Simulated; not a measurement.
Results of a calculation; reference values are marked as such.
Es V, configuration [Rn] 5f8.5 7p0.5 (fractional occupations, a model configuration). Level of theory: scalar-relativistic Kohn-Sham, r2SCAN, spin-polarised, spherical densities, finite nucleus; open shells are filled with parallel spins first (spin-orbit coupling, left out, can overturn this in heavy ions); meta-GGA in the generalised Kohn-Sham scheme; Fermi nuclear charge, rms radius 5.85 fm (estimated from 0.836 A^(1/3) + 0.57 fm) (a radial shooting solver on a logarithmic mesh with Libxc functionals).

Unscreened Slater integrals over Kohn-Sham orbitals (cm^-1). They are taken over the spin-up orbitals. Empty in this configuration: 6d.

integral    value
F0(7p,7p)   58548
F2(7p,7p)   33022
F0(7p,5f)   74560
F2(7p,5f)   14759
G2(7p,5f)  3779.0
G4(7p,5f)  3474.1
F0(7p,6p)   71727
F2(7p,6p)   21048
G0(7p,6p)  3685.4
G2(7p,6p)  5280.5
F0(7p,6s)   73327
G1(7p,6s)  6764.6
F0(7p,6d)   68265
F2(7p,6d)   27819
G1(7p,6d)   13455
G3(7p,6d)   11208
F0(5f,5f)  193930
F2(5f,5f)   97768
F4(5f,5f)   64358
F6(5f,5f)   47447
F0(5f,6p)  150390
F2(5f,6p)   65639
G2(5f,6p)   39372
G4(5f,6p)   29928
F0(5f,6s)  171830
G3(5f,6s)   51352
F0(5f,6d)  117090
F2(5f,6d)   39563
F4(5f,6d)   21045
G1(5f,6d)   18612
G3(5f,6d)   15345
G5(5f,6d)   11993
F0(6p,6p)  131850
F2(6p,6p)   72564
F0(6p,6s)  143060
G1(6p,6s)   89032
F0(6p,6d)  108840
F2(6p,6d)   54165
G1(6p,6d)   60458
G3(6p,6d)   38337
F0(6s,6s)  159490
F0(6s,6d)  113910
G2(6s,6d)   31008
F0(6d,6d)   95977
F2(6d,6d)   51931
F4(6d,6d)   35115

Derived for the open shells (J is the average intra-shell exchange parameter used in DFT+U). 5f: F4/F2 = 0.658, F6/F2 = 0.485, J = (286 F2 + 195 F4 + 250 F6)/6435 = 8139 cm^-1. 7p: J = F2/5 = 6604 cm^-1.

The calculation behind this needed 0.24 s on one thread (processor not recorded).
